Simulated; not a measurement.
Reactions of CH5ClOSi (`OC([SiH3])Cl`).

Computed with an electronic-structure code on PBE0-D4/def2-TZVP structures; ΔE is electronic, products minus reactants. CCSD(T)/CBS is the MP2 limit (def2-TZVPP, def2-QZVPP) plus CCSD(T) − MP2 in def2-TZVPP, frozen cores. This one scheme is used for every species. DFT in def2-TZVPP. def2 core potentials past Kr. For I, Te outer-core shells are correlated without core-valence functions, which leaves a few kJ/mol of doubt a bond. One conformer a species, not always the lowest.

| reaction | ωB97M-V (kJ/mol) | CCSD/CBS(def2) (kJ/mol) | CCSD(T)/CBS(def2) (kJ/mol) |
| --- | --- | --- | --- |
| `OC([SiH3])Cl` + HI → `OC(Cl)I` + SiH₄ | 35 | 33 | 29 |
| `OC([SiH3])Cl` + HCl → `OC(Cl)Cl` + SiH₄ | 36 | 42 | 40 |
| `OC([SiH3])Cl` + `C[SiH3]` → `[SiH3]CC([SiH3])Cl` + H₂O | -30 | -39 | -41 |
| `OC([SiH3])Cl` + H₂Te → `[SiH3]C(Cl)[TeH]` + H₂O | -37 | -53 | -57 |
| `OC([SiH3])Cl` + CH₃SH → `CSC(O)[SiH3]` + HCl | -8 | -10 | -11 |

Largest T1 diagnostic: 0.012, for `CSC(O)[SiH3]`.

Wall-clock times of runs on species here: MP2/def2-QZVPP single point (6 runs), 4 to 25 s each. They ran on 2 to 4 threads of various AMD EPYC and Arm Neoverse processors, plus one NVIDIA H100 GPU for one of the runs. Shared hosts and GPUs; development build.
